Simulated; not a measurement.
The numbers below are computed, except where a source is named.
The nobelium ion No91+, 11 electrons, occupied as [Ne] 3s1.

Code: a radial shooting solver on a logarithmic mesh with Libxc functionals. Model: Dirac Kohn-Sham, PBE, spin-unpolarised, spherical densities, point nucleus.

Energy parts (hartree):
| part | energy |
|---|---|
| total | -23905.3637 |
| kinetic | 34241.8637 |
| electron-nucleus | -59297.7697 |
| Hartree | 1379.6949 |
| exchange-correlation | -229.1526 |

Orbitals (lengths in bohr, moments of r in powers of bohr; r(max) is where P^2 peaks; r(90%) holds 90 % of the orbital's charge):
| orbital | occ. | eigenvalue (hartree) | r(max) | r(90%) | <r^2> | <r^4> |
|---|---|---|---|---|---|---|
| 1s1/2 | 2 | -5886.693 | 0.006590 | 0.0217 | 0.0001911 | 1.090e-07 |
| 2s1/2 | 2 | -1425.126 | 0.04074 | 0.0752 | 0.002704 | 0.00001322 |
| 2p1/2 | 2 | -1395.060 | 0.02804 | 0.0644 | 0.001809 | 7.244e-06 |
| 2p3/2 | 4 | -1149.090 | 0.03821 | 0.0792 | 0.002898 | 0.00001632 |
| 3s1/2 | 1 | -581.4039 | 0.1114 | 0.172 | 0.01565 | 0.0003663 |

The highest occupied level is 3s1/2 at -15820.8 eV. Summed over all electrons, <r^2> = 0.03665 bohr^2, which gives a Langevin (diamagnetic) susceptibility term of -0.029 x 10^-6 cm^3/mol. For comparison, the ionisation energy in NIST's Atomic Spectra Database is 15800 eV (theoretical). In exact Kohn-Sham theory the highest level is minus the ionisation energy, but local and semilocal functionals leave it too shallow, through self-interaction and a potential that decays too fast; potentials with the right tail come closer.

Beside tabulated values, note that spin-unpolarised runs miss the spin-polarisation part of the exchange energy of open shells.

Timing: the run behind this took 0.05 s (wall time) on one thread (processor not recorded).
